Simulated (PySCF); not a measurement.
Constitutional and geometric isomers with formula C2H4N2. Isolated molecules, 0 K electronic values unless said otherwise. One relaxed conformer stands for each flexible species; it need not be the lowest. Strings in code marks are SMILES.

These are B3LYP-D3(BJ)/def2-TZVP (PySCF 2.14.0) values and carry that method's errors. All candidates: neutral, multiplicity 1. B3LYP has the VWN-RPA correlation part, as in Gaussian. 

```yaml
HOMO: -7.41 eV
HOMO–LUMO gap: 7.71 eV
```

**Question.** Identify which member has these values.
(A) `NC#CN`
(B) `CN=C=N`
(C) `N=C=CN`
(D) `[H]/N=C\N=C` (C–N–C–N torsion 68°)

**Answer.** B, `CN=C=N`. The others give `[H]/N=C\N=C` (C–N–C–N torsion 68°): -7.32 eV, 5.75 eV; `N=C=CN`: -5.62 eV, 4.95 eV; `NC#CN`: -5.76 eV, 6.44 eV
